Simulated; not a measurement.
A set of 12 reactions (ligand exchange), with CCSD(T)/CBS values in kJ/mol:

```tsv
reaction	ΔE
`[OH][Ga]([F])[O][SiH3]` + HBr → `[OH][Ga]([F])[Br]` + `O[SiH3]`	-52.5
`C#C[SiH2]CCl` + PH₃ → `C#C[SiH2]P` + `CCl`	-28.7
`C=C(C)[SiH2][SiH3]` + `OBCl` → `[SiH3][SiH2]OBCl` + `C=CC`	-77.1
`CC(C)[NH][Zr]([Cl])([Cl])[Cl]` + H₂S → `[SH][Zr]([Cl])([Cl])[Cl]` + `CC(C)N`	-3.1
`S=C[SiH2][SeH]` + `P[SeH]` → `P[Se][SiH2][SeH]` + `C=S`	-68.0
`F[SiH2]O[SiH2]F` + `CN[SiH2]F` → `CN([SiH2]F)[SiH2]F` + `O[SiH2]F`	54.4
`O=C(O)O[SiH2][SiH3]` + `C=C(F)S` → `C=C(F)S[SiH3]` + `O=C(O)O[SiH3]`	-60.5
`BC(=C)Cl` + NH₃ → `BN` + `C=CCl`	-115.7
`B[C](=C)[AlH][F]` + `Cl[SiH2][SeH]` → `B[Se][SiH2]Cl` + `C=[CH][AlH][F]`	-75.1
`[SiH3][GeH3]` + `[OH][In]([OH])[SH]` → `[OH][In]([SH])[O][SiH3]` + GeH₄	-88.2
`B[SiH2]CS` + `SS` → `SC[SiH2]SS` + BH₃	-78.8
`[OH][Ga]([F])[O][SiH3]` + HCl → `[OH][Ga]([Cl])[O][SiH3]` + H–F	-39.2
```

Calculated with an electronic-structure code (gas phase, PBE0-D4/def2-TZVP geometries, no zero-point term in ΔE). CCSD(T)/CBS is the MP2 limit (def2-TZVPP, def2-QZVPP) plus CCSD(T) − MP2 in def2-TZVPP, frozen cores. This one scheme is used for every species. Functionals use def2-TZVPP. B3LYP here is the variant with VWN-RPA as its local correlation; programs differ in this. def2 core potentials past Kr. For Br, Ga, Ge, In, Se, Zr outer-core shells are correlated without core-valence functions, which leaves a few kJ/mol of doubt a bond. Scalar relativity is left out up to krypton. One conformer a species, not always the lowest.

Task: Give the mean, mean absolute and largest difference (level minus CCSD(T)/CBS, kJ/mol) for: r2SCAN-D4, B3LYP-D4, ωB97X-V, PBE0, B3LYP, HF/def2-TZVPP, MP2/def2-TZVPP, SCS-MP2/def2-TZVPP, CCSD/def2-TZVPP, CCSD(T)/def2-TZVPP, HF/def2-QZVPP, MP2/def2-QZVPP, HF/CBS(def2), CCSD/CBS(def2). (An estimate is asked.)

Result: the program gave:
```csv
level,mean,mean absolute,largest
r2SCAN-D4,0.6,4.1,-6.8
B3LYP-D4,1.4,2.9,5.7
ωB97X-V,2.0,3.0,8.1
PBE0,1.0,7.4,17.6
B3LYP,1.6,7.5,-12.2
HF/def2-TZVPP,-1.7,10.5,-24.1
MP2/def2-TZVPP,-1.7,3.8,-10.6
SCS-MP2/def2-TZVPP,-0.2,4.7,-9.9
CCSD/def2-TZVPP,1.9,3.6,6.8
CCSD(T)/def2-TZVPP,1.6,2.4,5.8
HF/def2-QZVPP,-1.4,11.3,-25.8
MP2/def2-QZVPP,-2.5,3.1,-12.1
HF/CBS(def2),-1.4,11.4,-26.0
CCSD/CBS(def2),0.3,1.6,-4.3
```

The largest T1 diagnostic in the set is 0.016, for `C=S` (customary mark 0.02).

CCSD(T)/CBS is a level of theory with its own doubt, and the functionals carry their triple-zeta basis error, so these figures describe this set and don't rank the functionals.

Wall-clock times of runs on species here (2 to 16 atoms): PBE0-D4/def2-TZVPP single point (47 runs), 0.15 to 19 s each on 2 to 4 threads, plus one NVIDIA H100 GPU for 3 of the runs; wB97X-V/def2-TZVPP single point (47 runs), 0.4 to 30 s each on 2 to 4 threads, plus one NVIDIA H100 GPU for 3 of the runs; PBE0-D4/def2-TZVP relaxation (47 runs), 0.6 s to 3.4 min each on 2 to 4 threads, plus one NVIDIA H100 GPU for 4 of the runs; PBE0-D4/def2-TZVP vibrational analysis (38 runs), 1.2 s to 7.7 min each on 2 to 4 threads, plus one NVIDIA H100 GPU for one of the runs. They ran on various AMD EPYC, Arm Neoverse and Intel Xeon processors (where recorded). Some hosts and some GPUs were shared, so the times are rough. The program was a development build.
